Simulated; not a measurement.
Reactions of `CCOC(=O)C(C)CC`.

Program: an electronic-structure code. Geometries: PBE0-D4/def2-TZVP. ΔE: electronic, gas phase. CCSD(T)/CBS adds triple-zeta CCSD(T) − MP2 to the extrapolated MP2 energy (def2 sets, frozen cores). This one scheme is used for every species. DFT in def2-TZVPP. Elements past krypton have def2 core potentials. For Br, I outer-core shells are correlated without core-valence functions, which leaves a few kJ/mol of doubt a bond. Scalar relativity is left out up to krypton. Each species was taken in one conformer, which may not be the lowest.

| reaction | ωB97M-V (kJ/mol) | PBE0-D4 (kJ/mol) | CCSD/CBS(def2) (kJ/mol) | CCSD(T)/CBS(def2) (kJ/mol) |
| --- | --- | --- | --- | --- |
| `CCOC(=O)C(C)CC` + HBr → `CCC(C)Br` + `CCOC=O` | 32 | 29 | 29 | 27 |
| `CCOC(=O)C(C)CC` + HI → `CCI` + `CCC(C)C(=O)O` | -26 | -30 | -33 | -35 |
| `CCOC(=O)C(C)CC` + `CCS` → `CCCCS` + `CCOC(=O)CC` | 3 | 1 | 1 | 3 |
| `CCOC(=O)C(C)CC` + HCl → `CCC(C)Cl` + `CCOC=O` | 37 | 35 | 38 | 37 |
| `CCOC(=O)C(C)CC` + H₂ → `CCOC(=O)CC` + ethane | -57 | -61 | -60 | -54 |
| `CCOC(=O)C(C)CC` + `C#CO` → `C#COCC` + `CCOC(=O)CC` | 28 | 27 | 30 | 31 |
| `CCOC(=O)C(C)CC` + H₂ → `CCOC=O` + `CCCC` | -25 | -29 | -31 | -25 |
| `CCOC(=O)C(C)CC` → `CCC(C)(C)OC(C)=O` | -14 | -10 | -11 | -14 |
| `CCOC(=O)C(C)CC` + `C[SiH2]O` → `CCO[SiH2]C` + `CCC(C)C(=O)O` | 10 | 8 | 11 | 12 |
| `CCOC(=O)C(C)CC` + CH₃OH → `CCOC(=O)OC` + `CCCC` | -25 | -28 | -20 | -18 |

Largest T1 diagnostic: 0.014, for `CCOC=O`.

Wall-clock times of runs on species here: PBE0-D4/def2-TZVP vibrational analysis (14 runs), 0.15 s to 4.7 min each. They ran on 2 to 4 threads of various AMD EPYC, Arm Neoverse and Intel Xeon processors (where recorded), plus one NVIDIA H100 GPU for one of the runs. Some shared hosts and GPUs; development build.
